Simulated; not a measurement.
Reactions of CH$_{8}$GaNSi (`N[CH2][GaH][SiH3]`).

Isolated molecules relaxed with PBE0-D4/def2-TZVP; ΔE leaves out vibrations. CCSD(T)/CBS is the MP2 limit (def2-TZVPP, def2-QZVPP) plus CCSD(T) − MP2 in def2-TZVPP, frozen cores. This one scheme is used for every species. Functionals use def2-TZVPP. Elements past krypton have def2 core potentials. For Ga, Te outer-core shells are correlated without core-valence functions, which leaves a few kJ/mol of doubt a bond. Scalar relativity is left out up to krypton. One conformer a species, not always the lowest.

```tsv
reaction	HF/CBS(def2) (kJ/mol)	ωB97X-V (kJ/mol)	ωB97M-V (kJ/mol)	r2SCAN-D4 (kJ/mol)	CCSD(T)/CBS(def2) (kJ/mol)
`N[CH2][GaH][SiH3]` + `BS` → `B[S][GaH][SiH3]` + CH₃NH₂	-123	-111	-111	-115	-113
`N[CH2][GaH][SiH3]` + `N[SiH2]CS[SiH3]` → `[SiH3][S][GaH][SiH3]` + `NCC[SiH2]N`	-160	-144	-144	-148	-146
`N[CH2][GaH][SiH3]` + `C#CN` → `C#CNCN` + `[SiH3][GaH2]`	7	19	22	21	29
`N[CH2][GaH][SiH3]` + `[BH2][Zn][SiH3]` → `[BH2][GaH][SiH3]` + `N[CH2][Zn][SiH3]`	15	7	7	-6	6
`N[CH2][GaH][SiH3]` + H₂Te → `NC[TeH]` + `[SiH3][GaH2]`	12	19	20	18	19
`N[CH2][GaH][SiH3]` + `C[SiH](S)Cl` → `[SiH3][GaH][SH]` + `C[SiH](Cl)CN`	-72	-63	-63	-65	-61
`N[CH2][GaH][SiH3]` + `CBCl` → `[SiH3][GaH][Cl]` + `CBCN`	-79	-58	-57	-58	-52
`N[CH2][GaH][SiH3]` + `BS[SiH3]` → `B[S][GaH][SiH3]` + `NC[SiH3]`	-58	-51	-52	-52	-50
`N[CH2][GaH][SiH3]` + NH₃ → `[NH2][GaH][SiH3]` + CH₃NH₂	-89	-78	-75	-79	-77
```

Largest T1 diagnostic: 0.015, for `BS`.

Wall times of runs on species here (3 to 15 atoms): PBE0-D4/def2-TZVPP single point (25 runs), 0.25 to 6 s each on 2 to 4 threads, plus one NVIDIA H100 GPU for one of the runs; PBE0-D4/def2-TZVP vibrational analysis (20 runs), 1.5 s to 3.1 min each on 2 to 4 threads, plus one NVIDIA H100 GPU for one of the runs. They ran on various AMD EPYC, Arm Neoverse and Intel Xeon processors (where recorded). Some hosts and some GPUs were shared, and the program was a development build.
